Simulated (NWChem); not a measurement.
Molecule: BH4OF; SMILES of its parts FB.O

```xyz
7

B     -0.6904     0.3072     0.0000
H     -1.3008     0.2098     1.0510
H     -1.3008     0.2098    -1.0510
F      0.3382     1.2197     0.0000
O      0.1657    -1.1764     0.0000
H      0.7489    -1.1722     0.7731
H      0.7489    -1.1722    -0.7731
```
Atoms are numbered in this order, from 1.

Level: PBE0/def2-SVP (NWChem), optimised geometry, unscaled harmonic frequencies. 

Q: List the harmonic frequencies with IR intensities, and the thermochemistry.

A: 
```json
[
 {"frequency (cm⁻¹)": "128", "IR intensity (km/mol)": "54.9"},
 {"frequency (cm⁻¹)": "317", "IR intensity (km/mol)": "20.0"},
 {"frequency (cm⁻¹)": "445", "IR intensity (km/mol)": "204.2"},
 {"frequency (cm⁻¹)": "634", "IR intensity (km/mol)": "4.2"},
 {"frequency (cm⁻¹)": "695", "IR intensity (km/mol)": "106.0"},
 {"frequency (cm⁻¹)": "985", "IR intensity (km/mol)": "0.3"},
 {"frequency (cm⁻¹)": "1046", "IR intensity (km/mol)": "63.4"},
 {"frequency (cm⁻¹)": "1070", "IR intensity (km/mol)": "58.8"},
 {"frequency (cm⁻¹)": "1163", "IR intensity (km/mol)": "150.7"},
 {"frequency (cm⁻¹)": "1269", "IR intensity (km/mol)": "183.8"},
 {"frequency (cm⁻¹)": "1620", "IR intensity (km/mol)": "74.9"},
 {"frequency (cm⁻¹)": "2507", "IR intensity (km/mol)": "135.9"},
 {"frequency (cm⁻¹)": "2581", "IR intensity (km/mol)": "296.6"},
 {"frequency (cm⁻¹)": "3799", "IR intensity (km/mol)": "71.1"},
 {"frequency (cm⁻¹)": "3894", "IR intensity (km/mol)": "156.1"}
]
```

The zero-point energy is 31.7 kcal/mol, the thermal correction to the enthalpy at 298.15 K (with zero-point energy) comes out as 35.1 kcal/mol and the heat capacity Cv is 14.2 cal/(mol K). The entropy at 298.15 K and 1 atm (symmetry number 1) comes out as 66.3 cal/(mol K) and the dipole moment is 4.38 D.

Rigid rotor and harmonic oscillator.
